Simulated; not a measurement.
Gas-phase electronic energies from the program, PBE0-D4/def2-TZVP geometries. CCSD(T)/CBS adds triple-zeta CCSD(T) − MP2 to the extrapolated MP2 energy (def2 sets, frozen cores). This one scheme is used for every species. DFT in def2-TZVPP. B3LYP here is the variant with VWN-RPA as its local correlation; programs differ in this. One conformer a species, not always the lowest.

Consider the formal exchange of groups at the Al–C bond: `[CH3][Al]([CH3])[C]#N` + `BC` → `B[CH2][Al]([CH3])[CH3]` + `C#N`.

`[CH3][Al]([CH3])[C]#N`:

Cartesian coordinates in Å:
```
C -1.524 1.029 0.214
Al 0.183 0.130 0.036
C 0.555 -1.715 -0.426
C 1.753 1.241 0.377
N 2.680 1.898 0.578
H -2.376 0.375 0.013
H -1.640 1.437 1.223
H -1.583 1.883 -0.470
H 1.233 -1.772 -1.283
H -0.345 -2.286 -0.665
H 1.065 -2.220 0.402
```

`BC`:

```xyz
7

B     0.314    0.817   -0.079
C    -0.189   -0.633    0.121
H    -0.225    1.737    0.470
H     1.209    1.060   -0.838
H    -0.702   -0.822    1.065
H    -0.958   -0.747   -0.665
H     0.550   -1.412   -0.074
```

`B[CH2][Al]([CH3])[CH3]`:

Cartesian coordinates in Å:
```
B -1.111 -0.862 -1.823
C -1.584 -0.112 -0.611
Al 0.149 0.182 0.350
C 0.575 -1.012 1.831
C 1.276 1.689 -0.157
H -0.717 -0.276 -2.796
H -1.013 -2.060 -1.807
H -2.172 -0.655 0.133
H -1.918 0.921 -0.753
H -0.034 -0.765 2.709
H 0.351 -2.054 1.583
H 1.621 -0.950 2.140
H 0.768 2.399 -0.814
H 2.157 1.324 -0.698
H 1.652 2.234 0.714
```

`C#N`:

```xyz
3

C    -0.015    0.021    0.001
N     0.651   -0.910   -0.048
H    -0.636    0.889    0.047
```

```
             level  ΔE (kJ/mol)
           ωB97M-V         43.2
             B3LYP         50.8
     HF/def2-TZVPP         72.7
    MP2/def2-TZVPP         42.1
SCS-MP2/def2-TZVPP         47.9
SCS-MP2/def2-QZVPP         47.8
     MP2/CBS(def2)         41.7
    CCSD/CBS(def2)         46.5
```

(1) What does CCSD(T)/CBS give? (Best estimate.)

Largest T1 diagnostic among the species: 0.014.

## Answers

(1) Computed: +42.2 kJ/mol. The listed levels differ from it by 1.0, 8.6, 30.5, -0.1, 5.7, 5.6, -0.5, 4.3 kJ/mol.

The D4 term adds −6.1 kJ/mol with B3LYP and −3.6 kJ/mol with PBE0; it sums over pairs of atoms, weighted by their polarisabilities, and B3LYP, whose exchange is more repulsive, gets the larger term. From PBE to PBE0 (25 % exact exchange), in def2-TZVPP and without D4, ΔE moves by +5.3 kJ/mol.

CCSD(T)/CBS has its own doubt, a few kJ/mol and more with outer-core shells, so smaller differences from it don't rank the levels.

Wall-clock times of runs on species here (3 to 15 atoms): PBE0-D4/def2-TZVPP single point (4 runs), 0.3 to 4.1 s each; B97M-V/def2-TZVPP single point (3 runs), 0.85 to 8 s each; wB97M-V/def2-TZVPP single point (4 runs), 0.95 to 17 s each; PBE0-D4/def2-TZVP relaxation (4 runs), 1.3 s to 1.9 min each; PBE0-D4/def2-TZVP vibrational analysis (3 runs), 3.6 s to 2.2 min each; CCSD(T)/def2-TZVPP single point (4 runs), 0.6 s to 16 min each. They ran on 2 to 4 threads of Arm Neoverse V1 (where recorded). Some hosts were shared, and the program was a development build.
